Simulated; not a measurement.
Harmonic frequencies (cm⁻¹) at PBE0-D4/def2-TZVP from the program: 187, 204, 242, 364, 561, 576, 729, 750, 874, 1029, 1069, 1091, 1189, 1485, 3044, 3096, 3651, 3970.

Each molecule was computed in one conformer, which needn't be the lowest.

Which molecule is it?
A. `[NH2][Al]1[CH2][O]1`
B. `C1[NH][AlH][O]1`
C. `N=C[O][AlH2]`
D. `[OH][Al]1[CH2][NH]1`

D.

Wall times of runs on species here: PBE0-D4/def2-TZVP vibrational analysis (4 runs), 54 to 99 s each. They ran on 2 to 4 threads of Arm Neoverse V1 or Arm Neoverse V2 (where recorded). Some shared hosts; development build.
